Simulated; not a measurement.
The numbers below are computed, except where a source is named.
Task: These are the eigenvalues of the occupied orbitals of an atom or ion with whole-number occupations (hartree). Level of theory: Dirac Kohn-Sham, PBE, spin-unpolarised, spherical densities, finite nucleus; Fermi nuclear charge, rms radius of each element as measured or else 0.836 A^(1/3) + 0.57 fm (a radial shooting solver on a logarithmic mesh with Libxc functionals).

1s1/2: -6894.759
2s1/2: -1420.614
2p1/2: -1385.319
2p3/2: -1006.828
3s1/2: -403.4294
3p1/2: -385.9798
3p3/2: -294.5952
3d3/2: -267.0144
3d5/2: -251.2069
4s1/2: -137.1659
4p1/2: -128.6206
4p3/2: -102.4583
4d3/2: -89.10224
4d5/2: -84.80653
4f5/2: -67.35814
4f7/2: -66.08581
5s1/2: -57.39528
5p1/2: -53.51570
5p3/2: -45.43830
5d3/2: -39.59112
5d5/2: -38.31511
5f5/2: -31.14359

Which element is it, and in what charge state? The configuration may be excited.

Result: Z = 111, roentgenium, charge +31: Rg31+ in [Xe] 4f14 5d(3/2: 4, 5/2: 5) 5f(5/2: 3, 7/2: 0). The list shows which subshells hold electrons but not how many an open one holds; the 1s level, -6894.8 hartree, gives Z - s = 117.4 by -(Z - s)^2/2, which with screening and relativity narrows Z to a few neighbours, and the depths of the outer levels then fix element, charge and occupations together.

Time and hardware: the run behind this took 0.23 s of wall time on one thread (processor not recorded).
